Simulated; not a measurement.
Cost and result for the atomization energy of `NCc1ccccc1` (17 atoms, 17 bonds).

```xyz
17

N    -0.629   -1.589    2.135
C    -1.312   -1.034    0.972
C    -0.450   -0.185    0.075
C     0.263   -0.756   -0.976
C     1.110    0.011   -1.761
C     1.255    1.367   -1.508
C     0.543    1.950   -0.469
C    -0.302    1.178    0.312
H    -0.241   -0.839    2.695
H     0.159   -2.151    1.833
H    -1.730   -1.866    0.399
H    -2.161   -0.445    1.331
H     0.147   -1.815   -1.184
H     1.654   -0.450   -2.578
H     1.914    1.969   -2.123
H     0.643    3.012   -0.272
H    -0.863    1.642    1.119
```

The species carries charge 0 and has multiplicity 1. All single points use the PBE0-D4/def2-TZVP geometry. It is one conformer, not always the lowest. Program: an electronic-structure code. All runs use 2 threads of an AMD EPYC 7R13 on a shared host and a share of an NVIDIA H100 80 GB. Times are those of one run each, without the atoms' runs, and a repeat can differ threefold. Electronic energies, without spin–orbit coupling; frozen cores. CCSD(T)/CBS adds CCSD(T) − MP2 in def2-TZVPP to the MP2 limit, and its time is that of the two runs behind it. T1 = 0.010; the RHF reference is unstable towards UHF. B3LYP takes the VWN-RPA correlation (the form of Gaussian; ORCA's B3LYP/G).

CCSD(T)/CBS is a level of theory with its own doubt, some kJ/mol a heavy atom from the limit and from the frozen cores, so smaller differences don't rank the functionals.

```tsv
level	functions	wall time
r2SCAN-D4/def2-TZVPP (with forces)	374	5.5 s
r2SCANh-D4/def2-TZVPP	374	6.5 s
B3LYP-D4/def2-TZVPP (with forces)	374	7 s
BHLYP-D4/def2-TZVPP	374	7 s
CAM-B3LYP-D4/def2-TZVPP	374	7 s
B2PLYP/def2-TZVPP	374	7.5 s
PBE-D4/def2-TZVPP (with forces)	374	8 s
CCSD(T)/def2-SVP	157	8.5 s
MP2/def2-QZVPP	726	9 s
B97M-V/def2-TZVPP	374	9.5 s
PBE-QIDH/def2-TZVPP	374	11 s
CCSD(T)/def2-TZVPP	374	23 s
CCSD(T)/CBS(def2)	–	32 s
```

What atomization energy does each give, and how far from CCSD(T)/CBS? (Best estimate.)

Computed: 
| level | atomization (kcal/mol) | difference from CCSD(T)/CBS | per bond |
| --- | --- | --- | --- |
| r2SCAN-D4/def2-TZVPP (with forces) | 1840.1 | 14.1 | 0.8 |
| r2SCANh-D4/def2-TZVPP | 1829.3 | 3.3 | 0.2 |
| B3LYP-D4/def2-TZVPP (with forces) | 1837.1 | 11.1 | 0.7 |
| BHLYP-D4/def2-TZVPP | 1779.8 | -46.2 | -2.7 |
| CAM-B3LYP-D4/def2-TZVPP | 1840.9 | 14.9 | 0.9 |
| B2PLYP/def2-TZVPP | 1818.0 | -8.0 | -0.5 |
| PBE-D4/def2-TZVPP (with forces) | 1894.6 | 68.6 | 4.0 |
| CCSD(T)/def2-SVP | 1755.5 | -70.5 | -4.1 |
| MP2/def2-QZVPP | 1852.1 | 26.1 | 1.5 |
| B97M-V/def2-TZVPP | 1837.2 | 11.2 | 0.7 |
| PBE-QIDH/def2-TZVPP | 1836.2 | 10.2 | 0.6 |
| CCSD(T)/def2-TZVPP | 1781.7 | -44.3 | -2.6 |
| CCSD(T)/CBS(def2) | 1826.0 | 0.0 | 0.0 |

In def2-TZVPP, CCSD(T) changes the Hartree–Fock value by +442.3 kcal/mol (the triples alone add +32.7 kcal/mol) and MP2 changes it by +486.6 kcal/mol; breaking electron pairs costs correlation energy, which Hartree–Fock lacks. The D4 term adds +16.4 kcal/mol with B3LYP and +8.7 kcal/mol with PBE0; it sums over pairs of atoms, weighted by their polarisabilities, and B3LYP, whose exchange is more repulsive, gets the larger term. At CCSD(T), def2-SVP lies −70.5 kcal/mol from the extrapolated value and def2-TZVPP −44.2 kcal/mol: correlation converges slowly with the basis, and small sets miss more of it in the bonded molecule than in its fragments.
